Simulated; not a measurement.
One change: `F[SiH]1C[SiH2]O1` becomes `F[SiH]1C[SiH2][Se]1`.

PBE0-D4/def2-TZVP geometries, multiplicity 1.

Scalar relativity is left out up to krypton.

```json
{"property": "LUMO energy (PBE/def2-TZVPP) / eV", "`F[SiH]1C[SiH2]O1`": "-1.11"}
{"property": "size of the dipole moment (PBE/def2-TZVPP) / D", "`F[SiH]1C[SiH2]O1`": "2.08"}
{"property": "HOMO–LUMO gap (PBE/def2-TZVPP) / eV", "`F[SiH]1C[SiH2]O1`": "6.08"}
{"property": "HOMO energy (B3LYP/def2-TZVPP) / eV", "`F[SiH]1C[SiH2]O1`": "-8.24"}
{"property": "HOMO–LUMO gap (B3LYP/def2-TZVPP) / eV", "`F[SiH]1C[SiH2]O1`": "7.78"}
{"property": "size of the dipole moment (ωB97M-V/def2-TZVPP) / D", "`F[SiH]1C[SiH2]O1`": "2.18"}
```

(1) What does the change do to each property? (Best estimate.)

Answers

(1) Computed: 
| property | `F[SiH]1C[SiH2][Se]1` | shift |
| --- | --- | --- |
| LUMO energy (PBE/def2-TZVPP) / eV | -1.29 | -0.18 |
| size of the dipole moment (PBE/def2-TZVPP) / D | 2.11 | 0.03 |
| HOMO–LUMO gap (PBE/def2-TZVPP) / eV | 4.87 | -1.21 |
| HOMO energy (B3LYP/def2-TZVPP) / eV | -7.02 | 1.22 |
| HOMO–LUMO gap (B3LYP/def2-TZVPP) / eV | 6.36 | -1.42 |
| size of the dipole moment (ωB97M-V/def2-TZVPP) / D | 2.28 | 0.10 |

With PBE0 the HOMO rises by 1.19 eV and the LUMO falls by 0.21 eV, so the gap narrows by about 1.40 eV. PBE moves the HOMO by 1.03 eV and ωB97M-V by 1.27 eV. Dipoles are sizes alone; their direction can turn.

B3LYP here is the variant with VWN-RPA as its local correlation; programs differ in this.

Spin–orbit coupling is left out; it splits and shifts lone-pair levels of the heavy atoms by tenths of an eV.

Positive LUMOs are unbound, so they and the gaps depend on the basis.

Wall-clock times of runs on species here (10 atoms): PBE0-D4/def2-TZVPP single point (2 runs), 2.1 to 4.7 s each; wB97M-V/def2-TZVPP single point (2 runs), 8.5 to 17 s each; PBE0-D4/def2-TZVP relaxation (2 runs), 19 to 30 s each. They ran on 4 threads of Arm Neoverse V1 or Arm Neoverse V2. The hosts were shared, so the times are rough. The program was a development build.
